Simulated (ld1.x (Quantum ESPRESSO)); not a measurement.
# Configuration tests for einsteinium (TM)

```
Element                 : einsteinium
Generator               : ld1.x (Quantum ESPRESSO) 7.5
Type                    : norm-conserving Troullier–Martins (Kleinman–Bylander form)
Functional              : LDA (PZ)
Relativity              : fully relativistic
Frozen core             : [Rn] 5f10
Valence charge          : 3
Reference configuration : 6d1 7s2 7p0
Partial waves           : 7s (bound): rc 3.10 bohr; 6d (bound): rc 2.25 bohr; 7p (bound, empty): rc 4.20 bohr
Local potential         : the p channel
Core correction         : Bessel-smoothed model core, default radius (core density twice the valence density)
```

Open shells are filled in proportion to 2j + 1 (rel_dist='average').

Energies are relative to the spin-unpolarised reference configuration 6d1 7s2 7p0; without spin polarisation the order of configurations can differ from experiment. The p channel is local and has no spin–orbit splitting in the pseudo-atom.

| valence configuration | charge | ΔE all-electron (eV) | error AE − PS (meV) |
| --- | --- | --- | --- |
| 6d1 7s0 7p0 | +2 | 21.469 | -135 |
| 6d1 7s1.5 7p0 | +0.5 | 3.161 | -3.2 |
| 6d1 7s0 7p1 | +1 | 12.586 | -2149 |
| 6d1 7s0 7p2 | 0 | 8.010 | -219 |
| 6d0 7s2 7p0 | +1 | 5.189 | -66 |
| 6d1 7s1 7p1 | 0 | 3.849 | -88 |

(1) What are ΔE and the potential's error for 6d1 7s1 7p0?

Results:

(1) ΔE = 7.742 eV all-electron; the error (AE − PS) is -18 meV.

These tests converged, but a pseudo level misses the all-electron one widely, so the file describes the atom poorly there or has found another state: 6d1 7s1 7p0: empty 7p by 4.7 eV; 6d1 7s0 7p1: 7p by 6.4 eV; 6d0 7s2 7p0: empty 7p by 5.0 eV.

The calculation behind this took 3 s of wall time on one thread (processor not recorded).
